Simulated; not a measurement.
Species: W. Configuration: [Xe] 4f14 5d4 6s2.

Calculated with a radial shooting solver on a logarithmic mesh with Libxc functionals: Dirac Kohn-Sham, PBE, spin-unpolarised, spherical densities, finite nucleus; open shells fill j = l - 1/2 first; Fermi nuclear charge, rms radius 5.3658 fm.

Energy parts (hartree):
part                       energy
total                 -16163.3878
kinetic                18202.0505
electron-nucleus      -40368.2119
Hartree                 6327.8349
exchange-correlation    -325.0612

Orbitals (lengths in bohr, moments of r in powers of bohr; <r^-3> diverges for s and p1/2):
| orbital | occ. | eigenvalue (hartree) | <r^-3> | <r> | <1/r> |
|---|---|---|---|---|---|
| 1s1/2 | 2 | -2549.344 | - | 0.01835 | 87.04 |
| 2s1/2 | 2 | -439.7140 | - | 0.07695 | 21.18 |
| 2p1/2 | 2 | -420.5752 | - | 0.06365 | 21.15 |
| 2p3/2 | 4 | -370.8655 | 16330 | 0.07161 | 17.77 |
| 3s1/2 | 2 | -101.2465 | - | 0.2006 | 7.776 |
| 3p1/2 | 2 | -92.70190 | - | 0.1906 | 7.692 |
| 3p3/2 | 4 | -81.95297 | 3693 | 0.2053 | 6.817 |
| 3d3/2 | 4 | -67.53370 | 638.4 | 0.1797 | 6.711 |
| 3d5/2 | 6 | -65.19605 | 543.0 | 0.1842 | 6.504 |
| 4s1/2 | 2 | -20.86801 | - | 0.4495 | 3.267 |
| 4p1/2 | 2 | -17.32048 | - | 0.4546 | 3.157 |
| 4p3/2 | 4 | -14.82962 | 856.3 | 0.4878 | 2.853 |
| 4d3/2 | 4 | -8.99605 | 129.7 | 0.5048 | 2.638 |
| 4d5/2 | 6 | -8.53707 | 108.0 | 0.5162 | 2.565 |
| 4f5/2 | 6 | -1.24181 | 19.62 | 0.6032 | 2.100 |
| 4f7/2 | 8 | -1.15961 | 18.68 | 0.6129 | 2.069 |
| 5s1/2 | 2 | -2.87875 | - | 1.069 | 1.263 |
| 5p1/2 | 2 | -1.82983 | - | 1.179 | 1.131 |
| 5p3/2 | 4 | -1.47024 | 121.0 | 1.284 | 1.023 |
| 5d3/2 | 4 | -0.17082 | 7.752 | 2.042 | 0.6542 |
| 5d5/2 | 0 | -0.14468 | 6.087 | 2.146 | 0.6239 |
| 6s1/2 | 2 | -0.20585 | - | 3.199 | 0.3968 |

The highest occupied level is 5d3/2 at -4.648 eV. The electron density at the nucleus is 1.424e+06 e/bohr^3.

Cost: the calculation behind this took 0.23 s on one thread of Arm Neoverse N1. The host was shared with other jobs.
